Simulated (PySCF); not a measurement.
Match the calculated data to a structure.

All candidates are C5H8O3.

| technique | computed result |
| --- | --- |
| 1H NMR | chemical shifts (computed TMS as zero) by class: 6.06 (1 H), 5.56 (1 H), 5.50 (1 H), 4.90 (2 H), 4.01 (3 H) ppm [GIAO PBE0/pcSseg-1] |
| 13C NMR | chemical shifts (computed TMS as zero) by class: 163.4 (1 C), 142.2 (1 C), 118.9 (1 C), 70.5 (1 C), 56.1 (1 C) ppm [GIAO PBE0/pcSseg-1] |
| Dipole | 0.24 D [PBE0/pcSseg-1] |
| Rotational structure | rotational constants A, B, C: 4.560, 1.206, 1.157 GHz [GFN2-xTB] |
| NMR, other nuclei | isotropic shieldings of nuclei other than C and H, by class: 29 (1 O), 180 (1 O), 192 (1 O) ppm [GIAO PBE0/pcSseg-1] |

The electronic properties come from PySCF, for the isolated species, density fitting. Levels stand in brackets. Geometry: GFN2-xTB, one conformer, isolated molecule. GFN2-xTB frequencies show an imaginary mode (34i cm⁻¹), so this geometry is no minimum at that level. NMR classes are plain means over equivalent atoms (diastereotopic ones count apart unless rotation or inversion swaps them), as if these changed places fast.

Question: Which candidate is it?
A. `C[C@H](O)/C=C/OC=O`
B. `CC[C@@H]1COC(=O)O1`
C. `C=C(OC)C(=O)OC`
D. `C=CCOC(=O)OC`

Answer: D. It is `C=CCOC(=O)OC`. Numbering: `[CH2:1]=[CH:2][CH2:3][O:4][C:5](=[O:6])[O:7][CH3:8]`. Its formula, C5H8O3, gives 2 degrees of unsaturation: 0 rings and 2 π bonds in the structure found. 5 carbons fall into 5 classes; from least to most shielded: carbonate carbon [C5] (163.4 ppm), alkene CH carbon [C2] (142.2 ppm), terminal =CH2 carbon [C1] (118.9 ppm), sp3 carbon bound to oxygen [C3] (70.5 ppm), methoxy carbon [C8] (56.1 ppm). Hydrogen classes from least to most shielded: 1 H on an alkene CH carbon, C2 (6.06 ppm), 1 H on a terminal =CH2 carbon, C1 (5.56 ppm), 1 H on a terminal =CH2 carbon, C1 (5.50 ppm), 2 H on an sp3 carbon bound to oxygen, C3 (4.90 ppm, a mean of values up to 0.7 ppm apart in this geometry), 3 H on a methoxy carbon, C8 (4.01 ppm, a mean of values up to 0.7 ppm apart in this geometry). The other shieldings belong to: 29 ppm, carbonate carbonyl oxygen [O6]; 180 ppm, oxygen singly bound to a carbonyl carbon [O4]; 192 ppm, oxygen singly bound to a carbonyl carbon [O7]. The optimised geometry has point group C1 and is an asymmetric top.

The others, at the same levels:
- `C[C@H](O)/C=C/OC=O` fails: its computed 13C shifts are 161.8 (1 C), 140.8 (1 C), 128.9 (1 C), 71.5 (1 C), 25.8 (1 C) ppm, 1H shifts are 8.02 (1 H), 7.95 (1 H), 5.87 (1 H), 4.45 (1 H), 1.39 (3 H), 0.82 (1 H) ppm and rotational constant A is 5.743 GHz (against 4.560 GHz).
- `CC[C@@H]1COC(=O)O1` fails: its computed 13C shifts are 158.9 (1 C), 79.1 (1 C), 71.6 (1 C), 35.8 (1 C), 13.2 (1 C) ppm, 1H shifts are 4.59 (1 H), 4.32 (1 H), 4.01 (1 H), 1.61 (1 H), 1.34 (1 H), 1.28 (3 H) ppm and rotational constant A is 4.112 GHz (against 4.560 GHz).
- `C=C(OC)C(=O)OC` fails: its computed 13C shifts are 170.3 (1 C), 161.3 (1 C), 97.9 (1 C), 56.4 (1 C), 53.9 (1 C) ppm, 1H shifts are 5.81 (1 H), 4.50 (1 H), 3.94 (3 H), 3.73 (3 H) ppm and rotational constant A is 3.904 GHz (against 4.560 GHz).

Each candidate is one conformer, not necessarily the lowest. The conformers computed, where there is a choice (atom-mapped SMILES and torsion angles):
- `[CH2:1]=[CH:2][CH2:3][O:4][C:5](=[O:6])[O:7][CH3:8]`: C1–C2–C3–O4 -5°, C2–C3–O4–C5 -84°, C3–O4–C5–O6 -4°, O4–C5–O7–C8 180°
- `[CH3:1][C@H:2]([OH:3])/[CH:4]=[CH:5]/[O:6][CH:7]=[O:8]`: C1–C2–C4–C5 -117°, C4–C5–O6–C7 -178°, C5–O6–C7–O8 0°, H–O3–C2–C1 -178°
- `[CH3:1][CH2:2][C@@H:3]1[CH2:4][O:5][C:6](=[O:7])[O:8]1`: C1–C2–C3–C4 179°
- `[CH2:1]=[C:2]([O:3][CH3:4])[C:5](=[O:6])[O:7][CH3:8]`: C1–C2–O3–C4 0°, C1–C2–C5–O6 0°, C2–C5–O7–C8 180°

Run times: 6 timed runs behind this (inputs of 16 atoms) needed 18 to 71 s of wall time each (median 29 s), on one thread of Intel Xeon 6975P-C (where recorded). Some hosts were shared with other jobs, which can slow a run.
